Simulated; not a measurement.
Reactions of `CC(C)(C)N[Si](F)(F)F`.

Program: an electronic-structure code. Geometries: PBE0-D4/def2-TZVP. ΔE: electronic, gas phase. CBS: MP2 limit from def2 TZ/QZ plus the TZ coupled-cluster correction, frozen cores. This one scheme is used for every species, atoms too. For atomizations the MP2-based limit and the directly extrapolated one differ by several kJ/mol either way, and by 10 to 25 for some Ge, Se and Sn compounds, so smaller differences from it don't rank the levels. Functionals use def2-TZVPP. Open shells (•) are unrestricted, without spin–orbit coupling. Spin–orbit coupling would lower the free atoms: a little for C, F, Si. For Ge outer-core shells are correlated without core-valence functions, so the limit isn't a true one: a few kJ/mol of doubt a bond, and 10 to 20 or more in all where bonds break to atoms. Scalar relativity is left out up to krypton. Each species was taken in one conformer, which may not be the lowest.

```csv
reaction,HF/CBS(def2) (kJ/mol),B2PLYP (kJ/mol),MP2/CBS(def2) (kJ/mol),CCSD(T)/CBS(def2) (kJ/mol)
`CC(C)(C)N[Si](F)(F)F` → `C[C](C)C`• + `[NH][Si](F)(F)F`•,258,391,460,426
`CC(C)(C)N[Si](F)(F)F` + CH₄ → `C[Si](F)(F)F` + tert-butylamine,67,63,67,65
`CC(C)(C)N[Si](F)(F)F` + `C=CNCC` → `C=CN(CC)C(C)(C)C` + `N[Si](F)(F)F`,30,10,-7,1
`CC(C)(C)N[Si](F)(F)F` → 4 C• + 3 F• + 10 H• + N• + Si•,5886,7804,8069,7905
`CC(C)(C)N[Si](F)(F)F` + `F[Si](F)(F)S` → `F[Si](F)(F)S[Si](F)(F)F` + tert-butylamine,36,28,24,27
`CC(C)(C)N[Si](F)(F)F` → `N[Si](F)(F)F` + isobutene,34,55,82,75
`CC(C)(C)N[Si](F)(F)F` + `O[Si](Cl)(Cl)Cl` → `F[Si](F)(F)O[Si](Cl)(Cl)Cl` + tert-butylamine,-68,-50,-46,-48
`CC(C)(C)N[Si](F)(F)F` + CH₃NH₂ → `CN[Si](F)(F)F` + tert-butylamine,-6,-3,0,1
`CC(C)(C)N[Si](F)(F)F` + `[OH][Ge][Cl]` → `CC(C)(C)[O][Ge][Cl]` + `N[Si](F)(F)F`,4,3,7,7
`CC(C)(C)N[Si](F)(F)F` + `F[SiH2]F` → `F[SiH](F)[Si](F)(F)F` + tert-butylamine,120,107,118,111
```

Largest T1 diagnostic: 0.014, for `[OH][Ge][Cl]`.

Wall-clock times of runs on species here (4 to 26 atoms): PBE0-D4/def2-TZVPP single point (20 runs), 0.25 to 15 s each on 2 to 5 threads, plus one NVIDIA H100 GPU for 6 of the runs; PBE0-D4/def2-TZVP vibrational analysis (17 runs), 1.7 s to 5.1 min each on 2 to 4 threads, plus one NVIDIA H100 GPU for 3 of the runs. They ran on various AMD EPYC, Arm Neoverse and Intel Xeon processors (where recorded). Some hosts and some GPUs were shared, and the program was a development build.
